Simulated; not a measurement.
Values are calculated unless marked as measured or tabulated.
Br2+, 33 electrons, occupied as [Ar] 3d10 4s2 4p3 (the NIST ground configuration).

Code: a radial shooting solver on a logarithmic mesh with Libxc functionals. Model: Dirac Kohn-Sham, PBEsol, spin-unpolarised, spherical densities, finite nucleus; open shells fill j = l - 1/2 first; Fermi nuclear charge, rms radius 4.1629 fm.

Energy parts (eV):
total: -70846.810
kinetic: 72643.836
electron-nucleus: -170402.096
Hartree: 29353.520
exchange-correlation: -2442.071

Orbitals (lengths in bohr, moments of r in powers of bohr; r(max) is where P^2 peaks):
[
 {"orbital": "1s1/2", "occ.": "2", "eigenvalue (eV)": "-13327.50", "<r^4>": "0.00001563", "<1/r>": "35.64", "r(max)": "0.02793", "<r^2>": "0.002463"},
 {"orbital": "2s1/2", "occ.": "2", "eigenvalue (eV)": "-1755.099", "<r^4>": "0.003106", "<1/r>": "7.950", "r(max)": "0.1594", "<r^2>": "0.04235"},
 {"orbital": "2p1/2", "occ.": "2", "eigenvalue (eV)": "-1583.318", "<r^4>": "0.002137", "<1/r>": "7.920", "r(max)": "0.1252", "<r^2>": "0.03254"},
 {"orbital": "2p3/2", "occ.": "4", "eigenvalue (eV)": "-1535.866", "<r^4>": "0.002311", "<1/r>": "7.660", "r(max)": "0.1285", "<r^2>": "0.03399"},
 {"orbital": "3s1/2", "occ.": "2", "eigenvalue (eV)": "-261.4842", "<r^4>": "0.1949", "<1/r>": "2.605", "r(max)": "0.4844", "<r^2>": "0.3502"},
 {"orbital": "3p1/2", "occ.": "2", "eigenvalue (eV)": "-201.7632", "<r^4>": "0.2244", "<1/r>": "2.488", "r(max)": "0.4755", "<r^2>": "0.3637"},
 {"orbital": "3p3/2", "occ.": "4", "eigenvalue (eV)": "-194.9232", "<r^4>": "0.2415", "<1/r>": "2.426", "r(max)": "0.4842", "<r^2>": "0.3774"},
 {"orbital": "3d3/2", "occ.": "4", "eigenvalue (eV)": "-91.2365", "<r^4>": "0.3945", "<1/r>": "2.165", "r(max)": "0.4288", "<r^2>": "0.4266"},
 {"orbital": "3d5/2", "occ.": "6", "eigenvalue (eV)": "-90.1480", "<r^4>": "0.4053", "<1/r>": "2.149", "r(max)": "0.4315", "<r^2>": "0.4325"},
 {"orbital": "4s1/2", "occ.": "2", "eigenvalue (eV)": "-41.7534", "<r^4>": "12.73", "<1/r>": "0.8365", "r(max)": "1.390", "<r^2>": "2.873"},
 {"orbital": "4p1/2", "occ.": "2", "eigenvalue (eV)": "-28.5992", "<r^4>": "23.71", "<1/r>": "0.7173", "r(max)": "1.564", "<r^2>": "3.845"},
 {"orbital": "4p3/2", "occ.": "1", "eigenvalue (eV)": "-27.9473", "<r^4>": "25.27", "<1/r>": "0.7037", "r(max)": "1.591", "<r^2>": "3.972"},
 {"orbital": "4d3/2", "occ.": "0", "eigenvalue (eV)": "-11.4068", "<r^4>": "168.1", "<1/r>": "0.4428", "r(max)": "2.358", "<r^2>": "9.875"},
 {"orbital": "4d5/2", "occ.": "0", "eigenvalue (eV)": "-11.3612", "<r^4>": "170.6", "<1/r>": "0.4409", "r(max)": "2.369", "<r^2>": "9.954"},
 {"orbital": "5s1/2", "occ.": "0", "eigenvalue (eV)": "-11.8359", "<r^4>": "438.9", "<1/r>": "0.3315", "r(max)": "3.635", "<r^2>": "17.44"}
]

The highest occupied level is 4p3/2 at -27.947 eV. Summed over all electrons, <r^2> = 24.94 bohr^2, which gives a Langevin (diamagnetic) susceptibility term of -19.7 x 10^-6 cm^3/mol. The electron density at the nucleus is 4.43e+04 e/bohr^3. The density falls to 0.001 e/bohr^3 at r = 3.53 bohr. For comparison, the ionisation energy in NIST's Atomic Spectra Database is 34.87 eV (measured). In exact Kohn-Sham theory the highest level is minus the ionisation energy, but local and semilocal functionals leave it too shallow, through self-interaction and a potential that decays too fast; potentials with the right tail come closer.

Beside tabulated values, note that spin-unpolarised runs miss the spin-polarisation part of the exchange energy of open shells.

Time and hardware: the run behind this needed 0.11 s (wall time) on one thread (processor not recorded).
